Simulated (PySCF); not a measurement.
**Size series: nanocrystal C surface**

All values: TDA wB97X-D/6-31G*, gas phase, PySCF SCF with an in-house response code, fitting set def2-universal-JFIT up to Ne and JKFIT beyond, grid level 1 (kernel 0), vertical, one conformer each, geometries GFN2-xTB; core orbitals frozen in the response, virtual orbitals above 1.5 Eh left out. The lowest 6 singlets were sought, and the brightest is taken among them. The runs took 3 to 50 CPU minutes each on shared server CPUs.

Without diffuse functions Rydberg states are missing, so unbound LUMOs, wide gaps and states within about 2 eV of the ionisation energy come out too high, and electron affinities are rough. Tubes, flakes and crystal cuts are finite pieces capped as the formulas show; sizes are those of the cut before relaxation.

```csv
diameter / angstrom,formula,HOMO-LUMO gap / eV,S1 / eV,LUMO / eV,HOMO / eV,vertical IP (ΔSCF) / eV
5.6,C15H18O3,12.19,8.22,4.02,-8.17,8.15
6.3,C27H30O2,11.28,7.74,3.72,-7.57,7.41
6.5,C18H26O,11.82,7.76,3.65,-8.18,8.13
6.8,C20H24O2,11.99,8.20,3.92,-8.06,7.95
9,C41H44O,11.61,8.14,3.68,-7.92,7.68
```

Hardware for the timed run behind this: 8 threads of Arm Neoverse N1. The host was shared with other jobs.
